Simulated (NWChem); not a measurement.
```csv
,SMILES,formula,geometry optimised at
A,[Cl][Al]([Cl])[GeH3],AlGeH3Cl2,PBE0/def2-SVP
B,O[Si]I,"SiHOI, singlet",PBE0/def2-SVP
C,BrC(Cl)(Cl)Cl,CBrCl3,PBE0/def2-SVP
D,[OH][ZrH2][OH],ZrH4O2,PBE0/def2-SVP
```

**Question.** Rank by dipole moment, lowest first, as NWChem gives it at KT2/def2-SVP; def2 core potentials past Kr. Flexible species stand in one conformer each, which need not be the lowest.

**Answer.** C (0.01 D), A (1.43 D), B (2.75 D), D (3.42 D)
